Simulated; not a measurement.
Reactions of `C[SiH](O)[SiH](O)O`.

Program: an electronic-structure code. Geometries: PBE0-D4/def2-TZVP. ΔE: electronic, gas phase. CCSD(T)/CBS adds triple-zeta CCSD(T) − MP2 to the extrapolated MP2 energy (def2 sets, frozen cores). This one scheme is used for every species. Functionals use def2-TZVPP. Open shells (•) are unrestricted, without spin–orbit coupling. For Ge outer-core shells are correlated without core-valence functions, which leaves a few kJ/mol of doubt a bond. Scalar relativity is left out up to krypton. One conformer a species, not always the lowest.

```csv
reaction,CCSD(T)/CBS(def2) (eV)
`C[SiH](O)[SiH](O)O` + `C=C[SiH](O)[GeH2][OH]` → `C=C[SiH](O)[SiH](O)O` + `C[SiH](O)[GeH2][OH]`,0.07
`C[SiH](O)[SiH](O)O` + NH₃ → `C[SiH](N)O` + `O[SiH2]O`,?
`C[SiH](O)[SiH](O)O` + CH₃OH → `CO[SiH](O)[SiH](O)O` + CH₄,-1.09
`C[SiH](O)[SiH](O)O` + `CO[SiH2]O[SiH](O)F` → `CO[SiH2]O[SiH](O)O` + `C[Si@H](O)[Si@H](O)F`,0.01
`C[SiH](O)[SiH](O)O` → `C[SiH2]O` + `O[Si]O`,1.17
`C[SiH](O)[SiH](O)O` + `O[SiH2][O][AlH2]` → `O[SiH](O)[O][AlH2]` + `C[SiH](O)[SiH2]O`,?
`C[SiH](O)[SiH](O)O` → `C[SiH](O)O[SiH2]O`,-1.61
`C[SiH](O)[SiH](O)O` → `[CH3]`• + `O[SiH][SiH](O)O`•,4.02
`C[SiH](O)[SiH](O)O` → `O[SiH2]C[SiH](O)O`,-0.44
`C[SiH](O)[SiH](O)O` + CH₃NH₂ → `CN[SiH](C)O` + `O[SiH2]O`,?
```

Problem. Fill in the missing values. (Best estimate.)

Solution. Computed: `C[SiH](O)[SiH](O)O` + NH₃ → `C[SiH](N)O` + `O[SiH2]O`: -0.88 eV; `C[SiH](O)[SiH](O)O` + `O[SiH2][O][AlH2]` → `O[SiH](O)[O][AlH2]` + `C[SiH](O)[SiH2]O`: -0.14 eV; `C[SiH](O)[SiH](O)O` + CH₃NH₂ → `CN[SiH](C)O` + `O[SiH2]O`: -0.93 eV.

Largest T1 diagnostic: 0.015, for `O[SiH][SiH](O)O`•.

Wall-clock times of runs on species here (4 to 15 atoms): PBE0-D4/def2-TZVPP single point (24 runs), 0.25 to 11 s each on 2 to 4 threads, plus one NVIDIA H100 GPU for 9 of the runs; PBE0-D4/def2-TZVP relaxation (24 runs), 0.85 s to 2.1 min each on 2 to 4 threads, plus one NVIDIA H100 GPU for 11 of the runs. They ran on various AMD EPYC and Arm Neoverse processors (where recorded). Some hosts and some GPUs were shared, so the times are rough. The program was a development build.
